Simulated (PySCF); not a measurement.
Po (polonium, neutral): UHF calculation

Configuration: [Xe] 4f14 5d10 6s2 6p3 6d1, high-spin 5D determinant (an excited configuration). Calculation: PySCF 2.14, in aug-cc-pVQZ-PP with one added diffuse shell each of s, p, d, f, g type with ECP60MDF (8s8p6d4f3g, 117 functions); a scalar-relativistic core potential.

```
Total energy                                                  : -236.525041 hartree
One-electron energy                                           : -408.7447 hartree
Hartree (Coulomb) energy                                      : 189.3309 hartree
Exchange energy                                               : -17.1112 hartree
⟨S²⟩                                                          : 6.0050
⟨L²⟩                                                          : 6.015
Sum of ⟨r⟩                                                    : 38.17 bohr
Sum of ⟨r²⟩                                                   : 111.5 bohr²
Traceless quadrupole moment −½Σ⟨3z² − r²⟩ along its main axis : 15.7 e·bohr²
```

```json
{"shell": "5s α", "electrons": "1", "mean orbital energy (hartree)": "-7.40077", "spread (hartree)": "0", "rms radius, mean of both spins (bohr)": "0.875"}
{"shell": "5s β", "electrons": "1", "mean orbital energy (hartree)": "-7.38119", "spread (hartree)": "0", "rms radius, mean of both spins (bohr)": "0.875"}
{"shell": "5p α", "electrons": "3", "mean orbital energy (hartree)": "-4.83555", "spread (hartree)": "0.00041", "rms radius, mean of both spins (bohr)": "0.990"}
{"shell": "5p β", "electrons": "3", "mean orbital energy (hartree)": "-4.81992", "spread (hartree)": "0.00136", "rms radius, mean of both spins (bohr)": "0.990"}
{"shell": "5d α", "electrons": "5", "mean orbital energy (hartree)": "-1.72355", "spread (hartree)": "0.00223", "rms radius, mean of both spins (bohr)": "1.25"}
{"shell": "5d β", "electrons": "5", "mean orbital energy (hartree)": "-1.70410", "spread (hartree)": "0.00205", "rms radius, mean of both spins (bohr)": "1.25"}
{"shell": "6s α", "electrons": "1", "mean orbital energy (hartree)": "-1.04331", "spread (hartree)": "0", "rms radius, mean of both spins (bohr)": "2.20"}
{"shell": "6s β", "electrons": "1", "mean orbital energy (hartree)": "-0.80697", "spread (hartree)": "0", "rms radius, mean of both spins (bohr)": "2.20"}
{"shell": "6p α", "electrons": "3", "mean orbital energy (hartree)": "-0.50064", "spread (hartree)": "0.00086", "rms radius, mean of both spins (bohr)": "2.82"}
{"shell": "6d α", "electrons": "1", "mean orbital energy (hartree)": "-0.06656", "spread (hartree)": "0", "rms radius, mean of both spins (bohr)": "7.40"}
```

Energies and moments cover only the electrons outside the core potential. Spin-orbit coupling is strong in this species (close to jj coupling), so the high-spin LS determinant is a model state, not a physical level. The outer electron is Rydberg-like, and this basis confines it to a smaller radius and binds it less than a complete one would.
